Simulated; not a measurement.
Program: an electronic-structure code. Geometries: PBE0-D4/def2-TZVP. ΔE: electronic, gas phase. CCSD(T)/CBS is the MP2 limit (def2-TZVPP, def2-QZVPP) plus CCSD(T) − MP2 in def2-TZVPP, frozen cores. Functionals use def2-TZVPP. B3LYP here is the variant with VWN-RPA as its local correlation; programs differ in this. One conformer a species, not always the lowest.

Reaction (isomerisation): `BS[SiH2][SiH2]C` → `BC([SiH3])S[SiH3]`

```csv
level,ΔE (kJ/mol),difference from CCSD(T)/CBS
r2SCAN-D4,144.9,8.3
B3LYP-D4,137.9,1.3
ωB97X-V,137.0,0.4
r2SCAN,145.3,8.7
B3LYP,142.7,6.1
MP2/def2-TZVPP,133.7,-2.9
SCS-MP2/def2-TZVPP,130.9,-5.7
HF/def2-QZVPP,133.7,-2.9
SCS-MP2/def2-QZVPP,130.1,-6.5
HF/CBS(def2),133.5,-3.1
CCSD(T)/CBS,136.6,0
```

Largest T1 diagnostic among the species: 0.014.

The D4 term adds −4.8 kJ/mol with B3LYP and −2.1 kJ/mol with PBE0; it sums over pairs of atoms, weighted by their polarisabilities, and B3LYP, whose exchange is more repulsive, gets the larger term.

CCSD(T)/CBS has its own doubt, a few kJ/mol and more with outer-core shells, so smaller differences from it don't rank the levels.

Wall-clock times of runs on species here (14 atoms): PBE0-D4/def2-TZVPP single point (2 runs), 2.1 to 6.5 s each; CCSD(T)/def2-TZVPP single point (2 runs), 4.2 to 17 min each. They ran on 4 threads of AMD EPYC 9R45 or Arm Neoverse V1. The hosts were shared, so the times are rough. The program was a development build.
